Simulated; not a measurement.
The numbers below are computed, except where a source is named.
The erbium ion Er2+, 66 electrons, occupied as [Xe] 4f12 (the NIST ground configuration).

Code: a radial shooting solver on a logarithmic mesh with Libxc functionals. Model: scalar-relativistic Kohn-Sham, PBE, spin-polarised, spherical densities, point nucleus; open shells are filled with parallel spins first (spin-orbit coupling, left out, can overturn this in heavy ions).

Energy parts (hartree):
part                       energy
total                 -13085.7226
kinetic                14189.1162
electron-nucleus      -32082.7903
Hartree                 5085.3167
exchange-correlation    -277.3652

Orbitals (lengths in bohr, moments of r in powers of bohr; <r^-3> diverges for s and p1/2; r(max) is where P^2 peaks; r(90%) holds 90 % of the orbital's charge):
orbital  occ.  eigenvalue (hartree)   r(max)  r(90%)  <r^-3>      <r>
1s up       1             -2109.096  0.01286  0.0369       -  0.02037
1s down     1             -2109.096  0.01286  0.0369       -  0.02037
2s up       1             -354.7513  0.07323   0.134       -  0.08646
2s down     1             -354.7505  0.07323   0.134       -  0.08645
2p up       3             -313.7946  0.05956   0.125   14320  0.07672
2p down     3             -313.7941  0.05956   0.125   14320  0.07672
3s up       1             -79.90345   0.2072   0.330       -   0.2253
3s down     1             -79.87237   0.2071   0.330       -   0.2253
3p up       3             -67.44710   0.2039   0.336    3085   0.2245
3p down     3             -67.41605   0.2038   0.336    3087   0.2245
3d up       5             -51.86401   0.1664   0.317   409.4   0.2038
3d down     5             -51.84035   0.1664   0.317   409.7   0.2037
4s up       1             -16.20912   0.4739   0.730       -   0.5081
4s down     1             -16.14337   0.4738   0.730       -   0.5082
4p up       3             -12.11357   0.4954   0.784   695.9   0.5391
4p down     3             -12.04882   0.4954   0.784   695.3   0.5392
4d up       5              -6.63055   0.5118   0.878   77.50   0.5838
4d down     5              -6.56685   0.5118   0.879   77.38   0.5841
5s up       1              -2.45209    1.112    1.81       -    1.249
5s down     1              -2.42095    1.115    1.82       -    1.255
5p up       3              -1.50891    1.274    2.18   86.66    1.481
5p down     3              -1.48679    1.280    2.20   84.96    1.491
4f up       7              -0.66670   0.5092    1.42   10.68   0.8127
4f down     5              -0.61117   0.5101    1.46   10.49   0.8298
6s up       0              -0.54852    2.961    4.72       -    3.294
6s down     0              -0.54510    2.978    4.75       -    3.312
5d up       0              -0.49884    1.877    3.79   3.617    2.429
5d down     0              -0.49153    1.900    3.84   3.470    2.460
6p up       0              -0.37918    3.658    5.87   10.71    4.080
6p down     0              -0.37735    3.683    5.91   10.56    4.105

The highest occupied level is 4f down at -16.631 eV. Spin moment in Bohr magnetons: 2.

Timing: the run behind this took 0.43 s (wall time) on one thread (processor not recorded).
